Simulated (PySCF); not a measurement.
Complete the table, then read it.

```
no.                     species (SMILES)  atoms  electrons  dipole moment (D)  HOMO energy (eV)  LUMO energy (eV)  smallest rotational constant (GHz)
  1                   C/N=C\C(C#N)=C(C)C     19         66               4.46             -7.13             -1.77                               0.880
  2  C/N=C\[C@@H]1[SiH2][SiH2][SiH2]C1=O     20         92               2.39             -6.80             -1.72                               0.619
  3         C=C[C@@H]1C[P@H](=O)[C@@H]1C     19         70                  ?             -7.49             -0.08                               0.956
  4                 C=N[SiH2]C(=O)OC(C)C     20         78               0.59             -7.06                 ?                               0.613
  5                  C=CC[P@@](C)(=O)C=C     19         70               3.64                 ?             -0.60                               1.012
  6      C=C1C=CO[Si@@H]1N([SiH3])[SiH3]     20         92               0.76             -6.30             -0.94                               0.623
  7            [H]/N=C/C(C)(C)[SiH2]OC=O     20         78               1.78             -7.74                 ?                               1.072
```

Levels: PBE0/pcSseg-1 for dipole moment, HOMO energy and LUMO energy; GFN2-xTB for smallest rotational constant. Geometries: GFN2-xTB. Species are written as SMILES; each is one conformer at its optimised geometry, gas phase, non-relativistic unless stated; the electronic structure was computed with PySCF and density fitting.

The conformers computed, where there is a choice (atom-mapped SMILES and torsion angles):
- `[CH3:1]/[N:2]=[CH:3]\[C:4]([C:5]#[N:6])=[C:7]([CH3:8])[CH3:9]`: N2–C3–C4–C5 -38°
- `[CH2:1]=[CH:2][C@@H:3]1[CH2:4][P@H:5](=[O:6])[C@@H:7]1[CH3:8]`: C1–C2–C3–C4 -133°
- `[CH2:1]=[N:2][SiH2:3][C:4](=[O:5])[O:6][CH:7]([CH3:8])[CH3:9]`: C1–N2–Si3–C4 103°, N2–Si3–C4–O5 -64°, Si3–C4–O6–C7 180°, C4–O6–C7–C8 -147°
- `[CH2:1]=[CH:2][CH2:3][P@@:4]([CH3:5])(=[O:6])[CH:7]=[CH2:8]`: C1–C2–C3–P4 115°, C2–C3–P4–C5 -65°, C3–P4–C7–C8 -123°
- `[CH2:1]=[C:2]1[CH:3]=[CH:4][O:5][Si@@H:6]1[N:7]([SiH3:8])[SiH3:9]`: O5–Si6–N7–Si8 -16°
- `[H]/[N:5]=[CH:4]/[C:2]([CH3:1])([CH3:3])[SiH2:6][O:7][CH:8]=[O:9]`: C1–C2–C4–N5 102°, C1–C2–Si6–O7 -174°, C2–Si6–O7–C8 1°, Si6–O7–C8–O9 -7°

The conformers of `C/N=C\[C@@H]1[SiH2][SiH2][SiH2]C1=O` aren't listed.

(1) Row 3: the dipole moment?

(2) Row 4: the LUMO energy?

(3) What is the HOMO energy in row 5?

(4) What is the LUMO energy in row 7?

(5) In the completed table, which rows hold the lowest and the highest smallest rotational constant, and what is the mean?

(6) In the completed table, which rows hold the lowest and the highest HOMO energy, and what is the mean?

(7) What is the HOMO–LUMO gap, row by row?

Results:

(1) 3.85 D.

(2) -1.09 eV.

(3) -7.27 eV.

(4) -0.29 eV.

(5) Row 4 the lowest (0.613 GHz), row 7 the highest (1.072 GHz); the mean over the 7 rows is 0.825 GHz.

(6) Row 7 the lowest (-7.74 eV), row 6 the highest (-6.30 eV); the mean over the 7 rows is -7.11 eV.

(7) row 1: 5.36, row 2: 5.08, row 3: 7.41, row 4: 5.97, row 5: 6.67, row 6: 5.36, row 7: 7.45 eV.

Time and hardware: 7 timed runs behind this (PBE0/pcSseg-1 NMR shielding; inputs of 19 to 20 atoms) took 34 s to 1.8 min of wall time each (median 75 s), on one thread of Arm Neoverse N1 or Arm Neoverse V1 (where recorded). Some hosts were shared, so the times are rough.
